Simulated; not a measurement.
Basis-set extrapolation for C3H5FSi, SMILES `C#CC(F)[SiH3]` (PBE0-D4/def2-TZVP geometry, frozen core). Multiplicity 1, RHF reference.

|  | def2-TZVPP | def2-QZVPP |
| --- | --- | --- |
| HF | -504.897591 | -504.915778 |
| MP2 correlation | -0.840164 | -0.903764 |
| CCSD(T) correlation | -0.912684 | not run |

Energies in hartree. Use E(X) = E(∞) + A·exp(−7.88·√X) for Hartree–Fock and E(X) = E(∞) + B·X^(−2.97) for correlation, with X = 3 and 4, and add CCSD(T) minus MP2 of the smaller set to the MP2 limit.

What is the CCSD(T) energy at the basis-set limit?

HF limit: -504.915778 + (-0.018187) × 0.13774 = -504.91828. MP2 limit: -0.903764 + (-0.063600) × 0.74074 = -0.95088. Higher-order term: -0.912684 − (-0.840164) = -0.07252. Total: -505.94168 hartree, 3.58 eV below CCSD(T)/def2-TZVPP.

Wall-clock times of runs on this molecule (10 atoms): PBE0-D4/def2-TZVPP single point, 2.4 s; PBE0-D4/def2-TZVP vibrational analysis, 1.9 min. They ran on 4 threads of Arm Neoverse V1. The hosts were shared with other jobs. The program was a development build.
